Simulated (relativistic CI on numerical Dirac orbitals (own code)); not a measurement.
Pu⁵⁰⁺: q coefficients

These numbers are calculated, not measured: Dirac-Coulomb-Breit CI, separate exchange-only KLI orbitals for each configuration, derivatives by finite differences, unscaled Slater integrals, QED left out (own radial code, finite nucleus).

Configurations in the expansion (outside the closed core [Ar] 3d10): 4s2 4p6 4d8, 4s2 4p6 4d7 4f, 4s2 4p5 4d9, 4s2 4p4 4d10, 4s2 4p5 4d8 4f, 4s 4p6 4d9, 4s 4p6 4d8 4f, 4p6 4d10. Levels of other configurations are missing.

With x = (α/α₀)² − 1 an excitation energy changes as ω = ω₀ + qx; K = 2q/ω₀ is the relative enhancement. Terms are leading LS components, so labels can repeat.

Lowest level 4s2 4p6 4d8 3F_4.

```csv
Level,ω₀ (cm⁻¹),q (cm⁻¹),K
4s2 4p6 4d8 1D_2,39847,460.7,0.0231
4s2 4p6 4d8 1S_0,135237,7508,0.111
4s2 4p6 4d8 3F_3,486355,515700,2.12
4s2 4p6 4d8 3P_2,529895,517300,1.95
4s2 4p6 4d8 3P_1,550234,517900,1.88
4s2 4p6 4d8 1G_4,554186,512600,1.85
4s2 4p6 4d8 3F_2,1006724,1.033e+06,2.05
4s2 4p6 4d8 3P_0,1118467,1.031e+06,1.84
4s2 4p6 4d7 4f 3G°_4,2325798,18370,0.0158
4s2 4p6 4d7 4f 5G°_5,2340932,25990,0.0222
4s2 4p6 4d7 4f 3F°_3,2347768,46550,0.0397
4s2 4p6 4d7 4f 3P°_2,2355567,24350,0.0207
4s2 4p6 4d7 4f 3F°_2,2365970,29030,0.0245
4s2 4p6 4d7 4f 3H°_6,2368558,19910,0.0168
4s2 4p6 4d7 4f 3I°_7,2375598,10580,0.00891
4s2 4p6 4d7 4f 3D°_1,2384340,30410,0.0255
4s2 4p6 4d7 4f 3G°_4,2397729,22180,0.0185
4s2 4p6 4d7 4f 3F°_3,2412587,26430,0.0219
4s2 4p6 4d7 4f 3P°_0,2437497,23860,0.0196
4s2 4p6 4d7 4f 3F°_3,2466732,32560,0.0264
4s2 4p6 4d7 4f 3H°_5,2472396,32260,0.0261
4s2 4p6 4d7 4f 3P°_1,2480744,38700,0.0312
4s2 4p6 4d7 4f 3D°_2,2482020,213300,0.172
```

At this charge energies of transitions that change n are usually good to better than 1 %, and those within a shell (Δn = 0) to a few per cent.
